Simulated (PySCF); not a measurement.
The bridging unit E of a isoheterole (benzo[c]) is swapped. Isolated molecules, 0 K electronic values unless said otherwise. Strings in code marks are SMILES.

The numbers are results of PySCF with PBE-D3(BJ)/def2-TZVP // PBE-D3(BJ)/def2-SVP, not measurements. All candidates: neutral, multiplicity 1. 

| Quantity | Result |
|---|---|
| LUMO | -3.11 eV |
| HOMO | -4.68 eV |
| hole reorganisation energy (four-point) | 0.237 eV |

Problem. Identify which member has these values.
A) `C[Si]1(C)C=c2ccccc2=C1`
B) `c1ccc2cocc2c1`
C) `CB1C=c2ccccc2=C1`
D) `O=C1C=c2ccccc2=C1`

Solution. A, `C[Si]1(C)C=c2ccccc2=C1`. The others give `O=C1C=c2ccccc2=C1`: -4.36 eV, -5.17 eV, 0.172 eV; `c1ccc2cocc2c1`: -2.19 eV, -4.89 eV, 0.109 eV; `CB1C=c2ccccc2=C1`: -3.98 eV, -4.62 eV, 0.226 eV
